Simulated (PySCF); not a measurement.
Geometries of 5 isomers of C3H8O3S, from PBE0-D3(BJ)/def2-SVP geometry optimisation, gas phase (PySCF). One conformer each, no zero-point energy, no frequencies.

Question: Which isomer lies lowest at this level?
A.
```xyz
15
angstrom
C     -2.143   -0.398   -0.045
C     -0.653   -0.587   -0.169
O      0.013    0.538    0.418
S      1.139    1.345   -0.421
C      2.619    0.521    0.107
O      1.140    2.684    0.117
O      0.946    1.096   -1.839
H     -2.433   -0.249    1.005
H     -2.468    0.479   -0.623
H     -2.669   -1.285   -0.429
H     -0.312   -1.488    0.368
H     -0.351   -0.671   -1.224
H      2.578   -0.530   -0.206
H      3.458    1.032   -0.383
H      2.692    0.614    1.197
```
B.
```xyz
15
angstrom
C      1.922   -0.150    0.569
S      0.921   -0.593   -0.839
O      0.679    0.644   -1.599
O      1.547   -1.739   -1.484
C     -0.662   -1.096   -0.164
C     -1.515    0.085    0.289
O     -1.940    0.877   -0.765
H      2.093   -1.041    1.187
H      1.445    0.660    1.134
H      2.867    0.199    0.132
H     -1.136   -1.620   -1.009
H     -0.458   -1.828    0.633
H     -0.965    0.659    1.066
H     -2.409   -0.321    0.791
H     -1.143    1.131   -1.263
```
C.
```xyz
15
angstrom
C      0.568    1.420   -0.363
C      0.345    0.033    0.211
C      1.304   -1.019   -0.327
S     -1.328   -0.524   -0.155
O     -1.588   -1.773    0.546
O     -1.565   -0.386   -1.576
O     -2.215    0.617    0.604
H      1.584    1.760   -0.113
H      0.464    1.401   -1.458
H     -0.152    2.144    0.043
H      0.369    0.048    1.313
H      1.227   -1.085   -1.422
H      1.092   -2.008    0.101
H      2.336   -0.738   -0.068
H     -2.687    0.159    1.317
```
D.
```xyz
15
angstrom
C     -1.786    0.597   -0.070
C     -0.992   -0.695    0.045
C      0.423   -0.633   -0.513
S      1.467    0.459    0.442
O      1.172    1.835    0.109
O      1.493   -0.005    1.821
O      2.927    0.119   -0.196
H     -1.840    0.942   -1.114
H     -1.331    1.407    0.517
H     -2.814    0.449    0.291
H     -1.508   -1.506   -0.495
H     -0.931   -1.016    1.097
H      0.466   -0.256   -1.546
H      0.921   -1.612   -0.469
H      3.422   -0.360    0.487
```
E.
```xyz
15
angstrom
C     -1.871    0.865    0.411
C     -1.072   -0.415    0.510
S      0.062   -0.623   -0.854
O      0.808   -1.852   -0.653
O     -0.639   -0.346   -2.087
O      1.074    0.635   -0.643
C      2.214    0.437    0.180
H     -1.210    1.743    0.432
H     -2.441    0.889   -0.528
H     -2.574    0.938    1.253
H     -1.700   -1.317    0.457
H     -0.465   -0.489    1.426
H      2.841    1.327    0.045
H      2.767   -0.462   -0.125
H      1.935    0.351    1.244
```

Answer: C. That is `CC(C)S(=O)(=O)O`, 2.8 kcal/mol below the next.

| SMILES | atoms numbered as above | E (Eh) | relative (kcal/mol) | relative (kJ/mol) | dipole (D) |
| --- | --- | --- | --- | --- | --- |
| CC(C)S(=O)(=O)O | [CH3:1][CH:2]([CH3:3])[S:4](=[O:5])(=[O:6])[OH:7] | -742.05461 | 0.0 | 0.0 | 3.68 |
| CCCS(=O)(=O)O | [CH3:1][CH2:2][CH2:3][S:4](=[O:5])(=[O:6])[OH:7] | -742.05022 | 2.8 | 11.5 | 3.64 |
| CS(=O)(=O)CCO | [CH3:1][S:2](=[O:3])(=[O:4])[CH2:5][CH2:6][OH:7] | -742.04025 | 9.0 | 37.7 | 4.58 |
| CCOS(C)(=O)=O | [CH3:1][CH2:2][O:3][S:4]([CH3:5])(=[O:6])=[O:7] | -742.03759 | 10.7 | 44.7 | 4.18 |
| CCS(=O)(=O)OC | [CH3:1][CH2:2][S:3](=[O:4])(=[O:5])[O:6][CH3:7] | -742.03637 | 11.5 | 47.9 | 4.33 |

As drawn, the lowest has an O–H bond, which the highest lacks.

Time and hardware: 5 timed runs behind this (PBE0-D3(BJ)/def2-SVP geometry optimisation; inputs of 15 atoms) took 68 s to 2.4 min of wall time each (median 1.9 min), on one thread (processor not recorded).
